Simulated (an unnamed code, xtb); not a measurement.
Redistribution: C2H2ClF + CHF2I → C2H2FI + CHClF2

Species: C2H2ClF (1-chloro-2-fluoroethylene) `F/C=C/Cl`, singlet; CHF2I (difluoroiodomethane) `FC(F)I`, singlet; C2H2FI `F/C=C/I`, singlet; CHClF2 (difluorochloromethane) `FC(F)Cl`, singlet. The partners trade Cl for I; both sit on C, so the bond types are kept.

Shapes, held fixed at every level: PBE0-D4/def2-TZVP. Programs: unnamed code, xtb 6.7.1. The zero-point and thermal change to 298 K, harmonic and unscaled (PBE0-D4/def2-TZVP), is +0.1 kJ/mol.

Task: Estimate ΔH(298 K) of this reaction.

Result: The highest level, CCSD(T)/def2-TZVPP, gives ΔH(298 K) = -24.9 kJ/mol; the levels span -31.3 to -4.6. The column of differences is taken from that level and isn't an error. No measured value is set beside it here. For atoms past krypton def2 sets carry core potentials with scalar relativity. Outer-core shells of I are correlated in most correlated rows, in sets that cover them unevenly.

```csv
level,kind,ΔH(298 K) (kJ/mol),less CCSD(T)/def2-TZVPP
GFN1-xTB,semi-empirical,-4.6,+20.3
HF/def2-SVP,Hartree–Fock,-31.3,-6.4
r2SCAN-D4/def2-TZVPP,meta-GGA,-17.6,+7.3
B3LYP-D4/def2-TZVPP,global hybrid,-16.7,+8.2
BHLYP-D4/def2-TZVPP,global hybrid,-21.3,+3.6
PBE0-D4/def2-TZVPP,global hybrid,-19.0,+5.9
wB97M-V/def2-TZVPP,range-separated hybrid,-21.8,+3.1
B2PLYP/def2-TZVPP,double hybrid,-20.7,+4.2
CCSD(T)/def2-TZVPP,coupled cluster or CI,-24.9,0.0
```

Time and hardware: 51 timed runs behind this, on 1 to 2 threads of various AMD EPYC and Intel Xeon processors (where recorded). Among them: PBE0-D4/def2-TZVP vibrational analysis in the unnamed code (4 runs, 5 to 6 atoms), 28 to 81 s each on 2 threads. Some hosts were shared, and the unnamed code was a development build.
